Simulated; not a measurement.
A set of 12 reactions (silylene extrusion), with CCSD(T)/CBS values in kJ/mol:

| reaction | ΔE |
| --- | --- |
| `F[SiH2]O[SiH](Cl)Cl` → `O[SiH](Cl)Cl` + `F[SiH]` | 329.8 |
| `N[SiH2]C(O)=[Se]` → `NC(O)=[Se]` + `[SiH2]` | 267.6 |
| `COCC[SiH3]` → `CCOC` + `[SiH2]` | 227.8 |
| `[SiH3][SiH](S)Br` → `S[Si]Br` + SiH₄ | 132.1 |
| `B[SiH2]CC` → BH₃ + `CC[SiH]` | 215.1 |
| `[SiH3][SiH](S)Br` → `[SiH3]Br` + `[SiH]S` | 171.6 |
| `O[Si](O)([SiH3])Cl` → `O[SiH3]` + `O[Si]Cl` | 159.9 |
| `[SiH3][CH2][ZnH]` → `[SiH2]` + `[CH3][ZnH]` | 246.3 |
| `CB[SiH](C)N` → `CBC` + `N[SiH]` | 123.5 |
| `BN([SiH2][SiH3])[Si](C)(C)C` → `BN(C)[SiH2][SiH3]` + `C[Si]C` | 363.7 |
| `CB[SiH](C)N` → `BC` + `C[Si]N` | 133.0 |
| `C=C[SiH2]S[SiH3]` → `C=CS[SiH3]` + `[SiH2]` | 348.0 |

Calculated with an electronic-structure code (gas phase, PBE0-D4/def2-TZVP geometries, no zero-point term in ΔE). CBS: MP2 limit from def2 TZ/QZ plus the TZ coupled-cluster correction, frozen cores. This one scheme is used for every species. Functionals use def2-TZVPP. B3LYP here is the variant with VWN-RPA as its local correlation; programs differ in this. For Br, Se outer-core shells are correlated without core-valence functions, which leaves a few kJ/mol of doubt a bond. Scalar relativity is left out up to krypton. One conformer a species, not always the lowest.

Task: Give the mean, mean absolute and largest difference (level minus CCSD(T)/CBS, kJ/mol) for: r2SCAN-D4, B3LYP-D4, ωB97X-V, B2PLYP, B3LYP, HF/def2-TZVPP, MP2/def2-TZVPP, SCS-MP2/def2-TZVPP, CCSD/def2-TZVPP, CCSD(T)/def2-TZVPP, HF/def2-QZVPP, HF/CBS(def2), MP2/CBS(def2), CCSD/CBS(def2). (Best estimate.)

Result: The calculation gave: 
| level | mean | mean absolute | largest |
| --- | --- | --- | --- |
| r2SCAN-D4 | 14.1 | 14.1 | 21.0 |
| B3LYP-D4 | -8.6 | 8.6 | -15.5 |
| ωB97X-V | 7.1 | 8.8 | 12.4 |
| B2PLYP | -11.8 | 11.8 | -17.8 |
| B3LYP | -25.6 | 25.6 | -40.7 |
| HF/def2-TZVPP | -20.5 | 21.8 | -50.1 |
| MP2/def2-TZVPP | 9.2 | 9.2 | 16.6 |
| SCS-MP2/def2-TZVPP | -2.4 | 3.7 | -8.4 |
| CCSD/def2-TZVPP | -9.7 | 9.7 | -20.3 |
| CCSD(T)/def2-TZVPP | -6.6 | 6.6 | -11.0 |
| HF/def2-QZVPP | -20.0 | 21.7 | -48.1 |
| HF/CBS(def2) | -19.9 | 21.7 | -47.8 |
| MP2/CBS(def2) | 15.7 | 15.7 | 23.9 |
| CCSD/CBS(def2) | -3.1 | 3.2 | -9.3 |

The largest T1 diagnostic in the set is 0.017, for `N[SiH2]C(O)=[Se]` (customary mark 0.02).

CCSD(T)/CBS is a level of theory with its own doubt, and the functionals carry their triple-zeta basis error, so these figures describe this set and don't rank the functionals.

Wall times of runs on species here (3 to 24 atoms): PBE0-D4/def2-TZVPP single point (31 runs), 0.25 to 8.5 s each on 2 to 4 threads, plus one NVIDIA H100 GPU for one of the runs; wB97X-V/def2-TZVPP single point (31 runs), 0.7 to 14 s each on 2 to 4 threads, plus one NVIDIA H100 GPU for one of the runs; PBE0-D4/def2-TZVP relaxation (31 runs), 1.3 s to 1.8 min each on 2 to 4 threads, plus one NVIDIA H100 GPU for one of the runs; PBE0-D4/def2-TZVP vibrational analysis (27 runs), 0.9 s to 5.2 min each on 2 to 4 threads. They ran on various AMD EPYC, Arm Neoverse and Intel Xeon processors (where recorded). Some hosts and some GPUs were shared, and the program was a development build.
